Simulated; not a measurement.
Reactions of C$_{4}$H$_{7}$FO, SMILES `C=COC(C)F`.

Gas-phase electronic energies from the program, PBE0-D4/def2-TZVP geometries. CCSD(T)/CBS adds triple-zeta CCSD(T) − MP2 to the extrapolated MP2 energy (def2 sets, frozen cores). This one scheme is used for every species, atoms too. Functionals use def2-TZVPP. No spin–orbit coupling; open shells (•) take unrestricted orbitals. Spin–orbit coupling would lower the free atoms: a little for C, F, O. For Ga outer-core shells are correlated without core-valence functions, so the limit isn't a true one: a few kJ/mol of doubt a bond, and 10 to 20 or more in all where bonds break to atoms. Scalar relativity is left out up to krypton. One conformer a species, not always the lowest.

```tsv
reaction	ωB97M-V (eV)	CCSD(T)/CBS(def2) (eV)
`C=COC(C)F` → `FC1CCOC1`	-0.28	-0.26
`C=COC(C)F` → `C/C=C(\F)OC`	0.28	0.32
`C=COC(C)F` → 4 C• + F• + 7 H• + O•	55.11	54.90
`C=COC(C)F` → `CC(C)(F)C=O`	-0.53	-0.54
`C=COC(C)F` + `[CH3][GaH][Cl]` → `C=C[CH2][GaH][Cl]` + `CC(O)F`	-0.17	-0.24
`C=COC(C)F` → `C=COC` + `[CH]F`	4.36	4.37
`C=COC(C)F` + CH₄ → `C=COC(C)C` + H–F	0.04	-0.10
`C=COC(C)F` + H₂ → `C=COCC` + H–F	-0.57	-0.69
`C=COC(C)F` → `C=CCOCF`	0.43	0.39
`C=COC(C)F` + `[SiH3]N[SiH2]Cl` → `C=CN([SiH3])[SiH2]Cl` + `CC(O)F`	0.03	0.00
```

Largest T1 diagnostic: 0.018, for `[CH]F`.

Wall times of runs on species here: PBE0-D4/def2-TZVP vibrational analysis (14 runs), 0.15 s to 4.8 min each. They ran on 2 to 4 threads of various AMD EPYC, Arm Neoverse and Intel Xeon processors (where recorded), plus one NVIDIA H100 GPU for one of the runs. Some shared hosts and GPUs; development build.
